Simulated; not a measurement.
Task: Neutral hassium, configuration [Rn] 5f14 6d6 7s2. All-electron calculation, scalar-relativistic Kohn-Sham, PBE, spin-polarised, spherical densities, finite nucleus; open shells are filled with parallel spins first (spin-orbit coupling, left out, can overturn this in heavy ions); Fermi nuclear charge, rms radius 5.97 fm (estimated from 0.836 A^(1/3) + 0.57 fm). Program: a radial shooting solver on a logarithmic mesh with Libxc functionals. Some entries of the table are withheld. Estimate them.

| orbital | occ. | eigenvalue (hartree) | <r^2> (bohr^2) | <r> (bohr) |
|---|---|---|---|---|
| 1s down | 1 | -6398.961 | 0.0001598 | 0.01051 |
| 1s up | 1 | -6398.960 | 0.0001598 | 0.01051 |
| 2s up | 1 | -1279.492 | 0.002334 | 0.04408 |
| 2s down | 1 | -1279.489 | 0.002334 | 0.04408 |
| 2p up | 3 | -985.9047 | 0.002340 | 0.04359 |
| 2p down | 3 | -985.9014 | 0.002340 | 0.04359 |
| 3s up | 1 | -339.1796 | 0.01511 | 0.1147 |
| 3s down | 1 | -339.1784 | 0.01511 | 0.1147 |
| 3p up | 3 | -260.3853 | 0.01764 | 0.1231 |
| 3p down | 3 | -260.3840 | 0.01764 | 0.1231 |
| 3d up | 5 | -208.6968 | 0.01498 | 0.1133 |
| 3d down | 5 | -208.6944 | 0.01498 | 0.1133 |
| 4s up | 1 | -94.63673 | 0.06771 | 0.2449 |
| 4s down | 1 | -94.63382 | 0.06771 | 0.2449 |
| 4p up | 3 | -69.09521 | 0.08396 | 0.2720 |
| 4p down | 3 | -69.09264 | 0.08396 | 0.2720 |
| 4d up | 5 | -49.40444 | 0.09054 | 0.2808 |
| 4d down | 5 | -49.40133 | 0.09054 | 0.2808 |
| 4f up | 7 | -30.56207 | 0.08287 | 0.2679 |
| 4f down | 7 | -30.55911 | 0.08286 | 0.2679 |
| 5s up | 1 | -23.43758 | 0.2657 | 0.4875 |
| 5s down | 1 | -23.43040 | 0.2657 | 0.4875 |
| 5p up | 3 | -15.04278 | 0.3520 | 0.5601 |
| 5p down | 3 | -15.03666 | 0.3520 | 0.5601 |
| 5d up | 5 | -8.01621 | 0.4597 | 0.6369 |
| 5d down | 5 | -8.01034 | 0.4593 | 0.6367 |
| 6s up | 1 | -3.85199 | 1.177 | 1.027 |
| 6s down | 1 | -3.82063 | 1.166 | 1.023 |
| 6p up | 3 | -1.75466 | (1) | 1.299 |
| 6p down | 3 | -1.69316 | (2) | 1.289 |
| 5f up | 7 | -1.57832 | (3) | (4) |
| 5f down | 7 | -1.56358 | (5) | (6) |
| 7s up | 1 | -0.30657 | 8.488 | 2.736 |
| 7s down | 1 | -0.24490 | 9.402 | 2.868 |
| 6d up | 5 | -0.21995 | 5.024 | 2.061 |
| 6d down | 1 | -0.14203 | 5.616 | 2.152 |

Result: 
(1) 6p up <r^2> (bohr^2): 1.894
(2) 6p down <r^2> (bohr^2): 1.867
(3) 5f up <r^2> (bohr^2): 0.7601
(4) 5f up <r> (bohr): 0.8036
(5) 5f down <r^2> (bohr^2): 0.7501
(6) 5f down <r> (bohr): 0.7991

The calculation behind this took 0.4 s on one thread (processor not recorded).
